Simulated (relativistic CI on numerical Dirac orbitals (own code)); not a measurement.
## Line list: Electric-dipole lines, Ac VIII

Method of calculation: Dirac-Coulomb-Breit CI, separate exchange-only KLI orbitals for each configuration, model QED, unscaled Slater integrals (own radial code, finite nucleus).

Configuration list (outside the closed core [Xe] 4f14): 5d¹⁰6s²6p², 5d¹⁰6s6p³, 5d¹⁰6s²6p6d, 5d¹⁰6s²6p5f, 5d¹⁰6p⁴, 5d¹⁰6s6p²6d, 5d¹⁰6s²6p6f, 5d¹⁰6s²5f6d, 5d¹⁰6s²6p7s, 5d¹⁰6s²5f7s, 5d¹⁰6s6p²5f, 5d¹⁰6s²6p6g, 5d¹⁰6s²6p7p, 5d¹⁰6s6p5f², 5d¹⁰6s6p²6f, 5d¹⁰6p³5f, 5d⁹6s²6p²5f, 5d¹⁰6s²6p7d, 5d¹⁰6p³6d, 5d¹⁰6s6p²6g, 5d¹⁰6s²5f5g, 5d¹⁰6s6p²7s, 5d¹⁰6s²6p8s, 5d¹⁰6s²6p5g, 5d¹⁰6s6p6d², 5d¹⁰6s²5f², 5d¹⁰6s5f²6d, 5d¹⁰6s²6d², 5d¹⁰6s6d³, 5d¹⁰6p²5f², 5d¹⁰6p5f²6d, 5d¹⁰6p5f³, 5d¹⁰6p5f²6f, 5d¹⁰6p5f²7s, 5d¹⁰6p²6d², 5d¹⁰6p6d³, 5d¹⁰6p5f6d², 5d¹⁰6p6d²6f, 5d¹⁰6p6d²7s, 5d¹⁰6s²6d7s, 5d¹⁰6s6d²7s, 5d¹⁰6s²6f², 5d¹⁰6s6d6f², 5d¹⁰6s²7s², 5d¹⁰6s6d7s², 5d¹⁰6s6p5f6d, 5d¹⁰6s5f6d², 5d¹⁰6s5f6d6f, 5d¹⁰6s5f6d7s, 5d¹⁰6s²5f6f, 5d¹⁰6s²5g², 5d¹⁰6s5g²6d, 5d¹⁰6s6p5f7s, 5d¹⁰6s5f²7s, 5d¹⁰6p5f6d7s, 5d¹⁰6s5f6f7s, 5d¹⁰6s5f7s². Double excitations out of closed p, d and f shells are left out; levels of such configurations are missing from the list, as are those of other unlisted configurations, and high levels can miss mixing partners. These lack a partner that the ground configuration has and come out too high: 5d⁹6s²6p²5f, 5d¹⁰6s6p²6f, 5d¹⁰6s6p²6g, 5d¹⁰6s²6p6g, 5d¹⁰6s²6p7p.

| λ vac (nm) | Lower | Upper | A (s⁻¹) | gf | Branching (%) |
| --- | --- | --- | --- | --- | --- |
| 29.670 | 5d¹⁰6s²6p5f ³G3 [7] | 5d¹⁰6s²6p5g ³H°4 [223] | 3.92e+10 | 4.65e+00 | 70.0 |
| 30.519 | 5d¹⁰6s²6p5f ³G4 [9] | 5d¹⁰6s6p5f² ³I°5 [230] | 2.74e+10 | 4.21e+00 | 95.6 |
| 35.414 | 5d¹⁰6s6p³ ⁵S°2 [6] | 5d¹⁰6s6p²6d ⁵P1 [138] | 5.75e+10 | 3.24e+00 | 93.9 |
| 35.673 | 5d¹⁰6s6p³ ⁵S°2 [6] | 5d¹⁰6s6p²6d ⁵P2 [136] | 4.81e+10 | 4.59e+00 | 88.6 |
| 36.010 | 5d¹⁰6s6p³ ³D°3 [14] | 5d¹⁰6s6p²6d ³F4 [243] | 3.34e+10 | 5.84e+00 | 94.2 |
| 36.105 | 5d¹⁰6s²6p5f ³D3 [8] | 5d¹⁰6s²5f6d ³P°2 [143] | 4.35e+10 | 4.25e+00 | 95.8 |
| 36.129 | 5d¹⁰6s²6p² ³P1 [2] | 5d¹⁰6s²6p6d ³P°1 [39] | 3.58e+10 | 2.10e+00 | 61.9 |
| 36.467 | 5d¹⁰6s²6p5f ³D3 [8] | 5d¹⁰6s²5f6d ³F°3 [141] | 3.02e+10 | 4.21e+00 | 63.8 |
| 36.639 | 5d¹⁰6s²6p5f ³G3 [7] | 5d¹⁰6s²5f6d ³H°4 [126] | 3.29e+10 | 5.96e+00 | 96.9 |
| 36.650 | 5d¹⁰6s²6p6d ³D°1 [21] | 5d¹⁰6s²6d² ³F2 [262] | 6.35e+10 | 6.40e+00 | 61.1 |
| 36.811 | 5d¹⁰6s²6p² ³P0 [1] | 5d¹⁰6s²6p6d ³D°1 [21] | 4.41e+10 | 2.69e+00 | 98.2 |
| 36.818 | 5d¹⁰6s6p³ ³D°3 [14] | 5d¹⁰6s6p²6d ³D3 [228] | 4.23e+10 | 6.02e+00 | 68.0 |
| 36.950 | 5d¹⁰6s6p³ ⁵S°2 [6] | 5d¹⁰6s6p²6d ⁵P3 [119] | 2.40e+10 | 3.44e+00 | 76.9 |
| 37.118 | 5d¹⁰6s²6p5f ³G4 [9] | 5d¹⁰6s²5f6d ³H°5 [137] | 1.89e+10 | 4.29e+00 | 95.0 |
| 37.316 | 5d¹⁰6s²6p² ¹D2 [3] | 5d¹⁰6s²6p6d ³D°3 [38] | 3.22e+10 | 4.71e+00 | 93.8 |
| 37.356 | 5d¹⁰6s²6p5f ³G4 [9] | 5d¹⁰6s²5f6d ³G°4 [135] | 2.93e+10 | 5.52e+00 | 71.5 |
| 37.499 | 5d¹⁰6s²6p5f ³F2 [10] | 5d¹⁰6s²5f6d ³F°2 [134] | 3.61e+10 | 3.80e+00 | 75.0 |
| 37.549 | 5d¹⁰6s²6p² ¹D2 [3] | 5d¹⁰6s²6p6d ³D°2 [37] | 2.92e+10 | 3.09e+00 | 63.3 |
| 42.162 | 5d¹⁰6s²6p6d ³F°2 [13] | 5d¹⁰6s6p²6d ³F3 [157] | 3.23e+10 | 6.03e+00 | 70.6 |
| 42.408 | 5d¹⁰6s²6p5f ³G5 [17] | 5d¹⁰6s6p²5f ³G°5 [177] | 2.28e+10 | 6.76e+00 | 68.3 |
| 42.526 | 5d¹⁰6s²6p5f ³G4 [9] | 5d¹⁰6s6p²5f ³F°3 [101] | 2.96e+10 | 5.62e+00 | 82.1 |
| 43.320 | 5d¹⁰6s²6p6d ¹F°3 [43] | 5d¹⁰6s²6d² ¹G4 [361] | 4.61e+10 | 1.17e+01 | 69.2 |
| 44.494 | 5d¹⁰6s²6p² ³P2 [4] | 5d¹⁰6s6p³ ³P°2 [44] | 2.90e+10 | 4.31e+00 | 99.0 |
| 44.927 | 5d¹⁰6s²6p² ³P2 [4] | 5d¹⁰6s²6p6d ¹F°3 [43] | 3.32e+10 | 7.02e+00 | 88.0 |
| 44.976 | 5d¹⁰6s²6p² ¹D2 [3] | 5d¹⁰6s6p³ ¹D°2 [28] | 1.82e+10 | 2.76e+00 | 69.1 |
| 45.085 | 5d¹⁰6s²6p5f ³F4 [16] | 5d¹⁰6s²5f6d ³G°5 [150] | 2.26e+10 | 7.56e+00 | 78.5 |
| 45.338 | 5d¹⁰6s²6p5f ³G5 [17] | 5d¹⁰6s²5f6d ³H°6 [155] | 2.71e+10 | 1.09e+01 | 99.8 |
| 45.526 | 5d¹⁰6s²6p6d ³F°3 [25] | 5d¹⁰6s6p²6d ³G4 [171] | 3.10e+10 | 8.67e+00 | 94.6 |
| 46.394 | 5d¹⁰6s²6p² ³P1 [2] | 5d¹⁰6s²6p6d ³P°2 [24] | 1.76e+10 | 2.85e+00 | 98.3 |
| 47.964 | 5d¹⁰6s²6p² ¹D2 [3] | 5d¹⁰6s²6p6d ³F°3 [25] | 1.27e+10 | 3.06e+00 | 96.8 |

Terms are leading LS components. Brackets give the number of a level in order of energy, since labels repeat. The list gives strong lines, with weight on those to low levels, without lines whose two gauges differ by over a factor of 2.5, among the lowest 400 of 6455 levels, so that lines to higher ones, which can be the strongest, are missing. Levels whose partners in the same complex of configurations lie outside the list can be far off, and so can their lines. Rates are taken at the computed energies, electric ones in the length gauge.

At this charge configurations can still be misplaced by up to about 7 % of their energy. Levels and lines within the n = 5 or 6 shells can be off by up to 10 % or somewhat more, and those that change n by about 2 %, since core polarisation is missing. Levels that differ in their count of f electrons can be misplaced by several ten thousand cm⁻¹, since the correlation energy of f electrons is missing or only estimated; rates across such gaps can be off by orders of magnitude.

LS names give the leading component of a level, which can be under half, so a name can repeat, a term be missing and a line seem to break the LS rules.

Run time: the calculation behind this needed 10 s on one thread of Arm Neoverse V2. The host was shared with other jobs.
